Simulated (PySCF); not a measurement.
**$^{29}$Si chemical shifts**

PySCF 2.14 calculation with geometry: GFN2-xTB and shielding tensors at PBE0/pcSseg-1 (GIAO); no solvent, rapidly exchanging positions averaged, no relativistic terms, one computed conformer.

Shieldings were converted by a linear fit to measured shifts: $^{29}$Si: δ = 279.94 − 0.822σ (rms 8.9 ppm, 72 shifts, 25.8 ppm with the 6 outliers that the fit left out vs TMS, solution or neat liquid). Occasional misses reach two or three times the rms, and more in compound classes unlike the fitted ones.

Q: Give the $^{29}$Si shifts of `C/C(=C\CF)O[SiH2]CF`, `CC[Si@@H]1C[SiH2][C@H]1CC#N`, `[H]/N=C/C=C1C[SiH2]C[SiH2]C1`.

A: 
| compound | environment | δ (ppm) |
| --- | --- | --- |
| C/C(=C\CF)O[SiH2]CF | silicon bonded to C, O, 2 H | -36.2 |
| [CH3:1][CH2:2][Si@@H:3]1[CH2:4][SiH2:5][C@H:6]1[CH2:7][C:8]#[N:9] | Si3: silicon bonded to 3 C, H, in a 4-membered ring | -3.8 |
| [CH3:1][CH2:2][Si@@H:3]1[CH2:4][SiH2:5][C@H:6]1[CH2:7][C:8]#[N:9] | Si5: silicon bonded to 2 C, 2 H, in a 4-membered ring | -35.0 |
| [H]/[N:1]=[CH:2]/[CH:3]=[C:4]1[CH2:5][SiH2:6][CH2:7][SiH2:8][CH2:9]1 | Si6: silicon bonded to 2 C, 2 H, in a 6-membered ring | -31.2 |
| [H]/[N:1]=[CH:2]/[CH:3]=[C:4]1[CH2:5][SiH2:6][CH2:7][SiH2:8][CH2:9]1 | Si8: silicon bonded to 2 C, 2 H, in a 6-membered ring | -34.5 |

Q: Order these by $^{29}$Si shift, lowest first.
A. C=C/C=C/C(=C)N([SiH3])[SiH3]
B. C/C(C#N)=N/[SiH2]C=O
C. CO[C@@H]1[C@H](C)[Si@@H]1S
D. CCO[SiH2]C(C)=C(F)F

A: C (-79.3 ppm, silicon bonded to 2 C, S, H, in a 3-membered ring), B (-58.5 ppm, silicon bonded to C, N, 2 H), A (-46.8 ppm, silicon bonded to N, 3 H), D (-37.1 ppm, silicon bonded to C, O, 2 H).

Timing: 7 timed runs behind this (PBE0/pcSseg-1 NMR shielding; inputs of 14 to 22 atoms) needed 18 to 99 s of wall time each (median 71 s), on one thread of various AMD EPYC, Arm Neoverse and Intel Xeon processors. The hosts were shared with other jobs.
